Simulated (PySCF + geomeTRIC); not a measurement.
Species: CH₉NSi₂, SMILES `CN[SiH2][SiH3]` (C–N–Si–Si torsion 172°) (charge 0, multiplicity 1).

Give a relaxed geometry from PySCF + geomeTRIC with PBE0-D4/def2-TZVP.

This is not unique; one that fits is the end point of this relaxation, one of several conformers (outside a Z-matrix the atoms follow the SMILES, hydrogens last).
Bond lengths (Å): C1–N2 1.449, C1–H5 1.093, C1–H6 1.094, C1–H7 1.098, N2–Si3 1.720, N2–H8 1.008, Si3–Si4 2.341, Si3–H9 1.490, Si3–H10 1.499, Si4–H11 1.488, Si4–H12 1.491, Si4–H13 1.488. Angles (°): N2–C1–H5 109.4, N2–C1–H6 110.8, N2–C1–H7 113.7, H5–C1–H6 107.1, H5–C1–H7 107.5, H6–C1–H7 108.1, C1–N2–Si3 122.9, C1–N2–H8 113.3, Si3–N2–H8 117.5, N2–Si3–Si4 108.4, N2–Si3–H9 107.7, N2–Si3–H10 115.1, Si4–Si3–H9 111.1, Si4–Si3–H10 108.7, H9–Si3–H10 105.9, Si3–Si4–H11 110.4, Si3–Si4–H12 110.1, Si3–Si4–H13 111.3, H11–Si4–H12 108.1, H11–Si4–H13 108.7, H12–Si4–H13 108.1.
